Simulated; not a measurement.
Q: Fl, configuration [Rn] 5f14 6d10 7s2 7p2 (a chosen configuration; the ground configuration is not known). All-electron calculation, scalar-relativistic Kohn-Sham, BLYP, spin-unpolarised, spherical densities, finite nucleus; Fermi nuclear charge, rms radius 6.1 fm (estimated from 0.836 A^(1/3) + 0.57 fm). Program: a radial shooting solver on a logarithmic mesh with Libxc functionals. Some entries of the table are withheld. Estimate them.

orbital  occ.  eigenvalue (eV)  <1/r> (bohr^-1)
1s          2        -201841.4            196.3
2s          2        -41465.29              (1)
2p          6        -30735.44            32.17
3s          2        -11163.72            16.41
3p          6        -8309.133            12.60
3d         10        -6640.711            11.29
4s          2        -3218.576            7.157
4p          6        -2295.875            5.741
4d         10        -1661.769            5.122
4f         14        -1082.047            4.755
5s          2        -850.8635            3.398
5p          6        -542.2718            2.751
5d         10        -309.7420            2.352
6s          2              (2)            1.562
5f         14         -98.1769            1.925
6p          6         -77.3487            1.196
6d         10         -16.9649           0.8381
7s          2         -15.3402           0.5904
7p          2          -3.1767              (3)

A: 
(1) 2s <1/r> (bohr^-1): 46.33
(2) 6s eigenvalue (eV): -162.2677
(3) 7p <1/r> (bohr^-1): 0.3476

Cost: the calculation behind this took 0.21 s of wall time on one thread (processor not recorded).
